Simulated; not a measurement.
Reaction (cleavage of the Si–B bond): `BOB[SiH3]` + `CCN` → `CCN[SiH3]` + `BOB`

Gas-phase electronic energies from the program, PBE0-D4/def2-TZVP geometries. CBS: MP2 limit from def2 TZ/QZ plus the TZ coupled-cluster correction, frozen cores. This one scheme is used for every species. Functionals use def2-TZVPP. B3LYP here is the variant with VWN-RPA as its local correlation; programs differ in this. HSE06 is defined as in plane-wave codes. Each species was taken in one conformer, which may not be the lowest.

| level | ΔE (kJ/mol) | difference from CCSD(T)/CBS |
| --- | --- | --- |
| LDA (SPW92) | -55.6 | 14.2 |
| PBE-D4 | -52.9 | 16.9 |
| revPBE-D4 | -55.6 | 14.2 |
| BLYP-D4 | -65.8 | 4.0 |
| r2SCAN-D4 | -64.6 | 5.2 |
| B97M-V | -62.8 | 7.0 |
| PBE0-D4 | -59.4 | 10.4 |
| B3LYP-D4 | -69.9 | -0.1 |
| r2SCANh-D4 | -66.1 | 3.7 |
| r2SCAN0-D4 | -68.2 | 1.6 |
| HSE06-D4 | -59.2 | 10.6 |
| BHLYP-D4 | -77.1 | -7.3 |
| ωB97X-V | -67.7 | 2.1 |
| ωB97M-V | -72.2 | -2.4 |
| B2PLYP | -71.8 | -2.0 |
| PBE-QIDH | -68.8 | 1.0 |
| PBE | -50.7 | 19.1 |
| BLYP | -61.0 | 8.8 |
| r2SCAN | -64.0 | 5.8 |
| PBE0 | -57.5 | 12.3 |
| B3LYP | -66.4 | 3.4 |
| r2SCANh | -65.4 | 4.4 |
| r2SCAN0 | -67.4 | 2.4 |
| HSE06 | -57.5 | 12.3 |
| BHLYP | -74.8 | -5.0 |
| CAM-B3LYP | -71.6 | -1.8 |
| LC-ωPBE | -64.0 | 5.8 |
| RPA@PBE/def2-TZVPP | -67.7 | 2.1 |
| HF/def2-SVP | -76.9 | -7.1 |
| MP2/def2-SVP | -73.7 | -3.9 |
| CCSD/def2-SVP | -65.3 | 4.5 |
| CCSD(T)/def2-SVP | -64.1 | 5.7 |
| HF/def2-TZVPP | -82.0 | -12.2 |
| MP2/def2-TZVPP | -78.8 | -9.0 |
| SCS-MP2/def2-TZVPP | -78.8 | -9.0 |
| CCSD/def2-TZVPP | -69.8 | 0.0 |
| CCSD(T)/def2-TZVPP | -68.3 | 1.5 |
| MP2/def2-QZVPP | -80.2 | -10.4 |
| HF/CBS(def2) | -83.5 | -13.7 |
| CCSD/CBS(def2) | -71.3 | -1.5 |
| CCSD(T)/CBS | -69.8 | 0 |

Largest T1 diagnostic among the species: 0.013.

From PBE to PBE0 (25 % exact exchange), in def2-TZVPP and without D4, ΔE moves by −6.8 kJ/mol. Leaving LDA and LC-ωPBE aside and taking each functional with its dispersion term where it has one, the values spread over 24.2 kJ/mol, from BHLYP-D4 to PBE-D4. LDA lies −4.9 kJ/mol from PBE without D4. In def2-TZVPP, CCSD(T) changes the Hartree–Fock value by +13.7 kJ/mol (the triples alone add +1.5 kJ/mol) and MP2 changes it by +3.1 kJ/mol.

CCSD(T)/CBS has its own doubt, a few kJ/mol and more with outer-core shells, so smaller differences from it don't rank the levels.

Wall times of runs on species here (7 to 13 atoms): revPBE-D4/def2-TZVPP single point (4 runs), 0.85 to 9.1 s each; BHLYP-D4/def2-TZVPP single point (4 runs), 1 to 11 s each; r2SCAN-D4/def2-TZVPP single point (4 runs), 1.6 to 14 s each; wB97X-V/def2-TZVPP single point (4 runs), 2.1 to 18 s each; MP2/def2-QZVPP single point (3 runs), 8.5 to 50 s each; PBE0-D4/def2-TZVP vibrational analysis (4 runs), 24 s to 5 min each. They ran on 2 to 4 threads of various AMD EPYC, Arm Neoverse and Intel Xeon processors (where recorded). Some hosts were shared with other jobs. The program was a development build.
